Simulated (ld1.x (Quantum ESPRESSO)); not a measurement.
**PBEsol ultrasoft dataset for Sm (Z = 62), scalar-relativistic all-electron reference.**

Input for ld1.x (Quantum ESPRESSO) 7.5:

```
&input
   title='Sm', zed=62., rel=1, dft='PBESOL', iswitch=3,
   config='[Xe] 4f5 5d1 6s2 6p0',
   nld=3, rlderiv=3.05, eminld=-5.0, emaxld=5.0, deld=0.02
 /
 &inputp
   pseudotype=3, tm=.true., lloc=-2, rcloc=2.80,
   nlcc=.true., rcore=0.65,
   file_pseudopw='Sm.UPF', file_wfcaegen='ae.wfc', file_wfcncgen='nc.wfc', file_beta='beta', file_chi='chi', file_wfcusgen='us.wfc'
 /
6
5S  1  0   2.00   0.00  2.05  2.80  0.0
6S  2  0   2.00   0.00  2.05  2.80  0.0
5P  2  1   6.00   0.00  2.10  2.30  0.0
6P  3  1   0.00   0.00  2.10  2.30  0.0
5D  3  2   1.00   0.00  0.65  0.85  0.0
5D  3  2   0.00   1.60  0.65  0.85  0.0
 &test
   configts(1)='5s2 5p6 5d1 6s2 6p0'
 /
```

Command:

```bash
ld1.x < Sm.in > Sm.out
```

The program printed (shortened: banner, matrices, multipoles, cross overlaps and the repeated all-electron block are left out):

```
[... start of the log left out ...]

      Wfc   5D  rcut= 0.652  Using Troullier-Martins method
      Wfc-us  5D rcutus= 0.859  Estimated cut-off energy=   240.47 Ry

      Wfc   5D  rcut= 0.652  Using Troullier-Martins method
      Wfc-us  5D rcutus= 0.859  Estimated cut-off energy=   254.59 Ry

       Warning: n=3, l=2 expected 0 nodes, found 1
       Setting wfc to zero for this iteration
       (This warning will only be printed once per wavefunction)

       Zero norm: self consistency problem; state:  3 (l=  2, j=0.0)

     ------------------- End of pseudopotential generation -------------------

     Computing logarithmic derivative in   3.05456

       Warning: n=1, l=0 expected 0 nodes, found 1
       Setting wfc to zero for this iteration
       (This warning will only be printed once per wavefunction)

       Zero norm: self consistency problem; state:  3 (l=  2, j=0.0)

       Warning: n=2, l=1 expected 0 nodes, found 1
       Setting wfc to zero for this iteration
       (This warning will only be printed once per wavefunction)

       Zero norm: self consistency problem; state:  3 (l=  2, j=0.0)
       Zero norm: self consistency problem; state:  3 (l=  2, j=0.0)

 %%%%%%%%%%%%%%%%%%%%%%%%%%%%%%%%%%%%%%%%%%%%%%%%%%%%%%%%%%%%%%%%%%%%%%%%%%%%%%
     Error in routine chargeps (1):
     negative rho
 %%%%%%%%%%%%%%%%%%%%%%%%%%%%%%%%%%%%%%%%%%%%%%%%%%%%%%%%%%%%%%%%%%%%%%%%%%%%%%

     stopping ...
```

The run stopped because the pseudo-density turned negative during the self-consistent test, most likely because a state had been found with a wrong node count and its wave set to zero before.

The run took about 0.54 s on one core of a shared server CPU.
